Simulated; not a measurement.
Reaction (formal exchange of groups at a C–Si bond): `C[Si](C)(Cl)Cl` + CH₃OH → `CCO` + `C[SiH](Cl)Cl`

Program: an electronic-structure code. Geometries: PBE0-D4/def2-TZVP. ΔE: electronic, gas phase. CCSD(T)/CBS is the MP2 limit (def2-TZVPP, def2-QZVPP) plus CCSD(T) − MP2 in def2-TZVPP, frozen cores. This one scheme is used for every species. Each species was taken in one conformer, which may not be the lowest.

`C[Si](C)(Cl)Cl`:

```xyz
11

C     0.782    1.115    0.844
Si    0.425   -0.441   -0.091
C    -1.306   -0.572   -0.732
Cl    1.726   -0.566   -1.681
Cl    0.791   -2.048    1.143
H     0.124    1.194    1.713
H     1.817    1.124    1.191
H     0.624    1.986    0.204
H    -2.019   -0.537    0.095
H    -1.445   -1.511   -1.271
H    -1.520    0.255   -1.415
```

CH₃OH:

```xyz
6

C     0.311    0.119    0.126
O    -1.082   -0.090    0.099
H     0.531    0.696    1.024
H     0.665    0.691   -0.741
H     0.874   -0.821    0.178
H    -1.299   -0.596   -0.686
```

`CCO`:

```xyz
9

C     0.768    0.450    0.204
C    -0.673    0.015    0.044
O    -0.846   -0.944   -0.979
H     0.856    1.227    0.968
H     1.157    0.844   -0.737
H     1.400   -0.389    0.511
H    -1.295    0.865   -0.244
H    -1.064   -0.360    1.001
H    -0.304   -1.709   -0.769
```

`C[SiH](Cl)Cl`:

```xyz
8

C    -0.027   -0.920   -0.466
Si   -0.043    0.673    0.468
Cl   -1.018    2.108   -0.623
Cl    1.878    1.297    0.811
H     0.496   -1.688    0.110
H    -1.050   -1.256   -0.654
H     0.481   -0.796   -1.424
H    -0.718    0.582    1.779
```

```csv
species,HF/def2-TZVPP energy (Eh)
`C[Si](C)(Cl)Cl`,-1287.37329
CH₃OH,-115.09501
`CCO`,-154.14878
`C[SiH](Cl)Cl`,-1248.30632
```

**Question.** Work out ΔE.

**Answer.** ΔE = (-154.14878) + (-1248.30632) − (-1287.37329) − (-115.09501) = 0.01320 Eh = +0.36 eV. CCSD(T)/CBS gives +0.45 eV.

Largest T1 diagnostic among the species: 0.009.

At CCSD(T), def2-SVP lies −0.13 eV from the extrapolated value and def2-TZVPP −0.02 eV. In def2-TZVPP, CCSD(T) changes the Hartree–Fock value by +0.07 eV (the triples alone add +0.01 eV) and MP2 changes it by +0.11 eV. Leaving LDA and LC-ωPBE aside and taking each functional with its dispersion term where it has one, the values, not all of them listed here, spread over 0.05 eV, from B2PLYP to B97M-V.

Wall-clock times of runs on species here (6 to 11 atoms): CCSD(T)/def2-SVP single point (4 runs), 0.55 to 5.5 s each on 2 to 4 threads; LC-wPBE/def2-TZVPP single point, 3.3 s on 4 threads; B97M-V/def2-TZVPP single point (4 runs), 4.3 to 12 s each on 2 to 4 threads; MP2/def2-QZVPP single point (3 runs), 15 to 29 s each on 2 to 4 threads; CCSD(T)/def2-TZVPP single point (4 runs), 6.5 s to 3.9 min each on 2 to 4 threads; PBE0-D4/def2-TZVP vibrational analysis (4 runs), 29 s to 3.4 min each on 2 to 4 threads. The processor was Arm Neoverse V1 (where recorded). Some hosts were shared with other jobs. The program was a development build.
